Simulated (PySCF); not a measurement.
Computed with PySCF 2.14.0 with B3LYP-D3(BJ)/def2-TZVP. Isolated molecules, 0 K electronic values unless said otherwise. B3LYP has the VWN-RPA correlation part, as in Gaussian. 

Reference species (SMILES): `FC(F)(F)[SeH]` (neutral, multiplicity 1).

| Property | Value |
|---|---|
| dipole moment | 1.45 D |

Changed species: `FC(F)(F)Br` (whole molecule; the reference has whole molecule).

### Question
Give the shifts of the dipole moment.

### Answer
the dipole moment falls by 1.01 D, to 0.44 D.
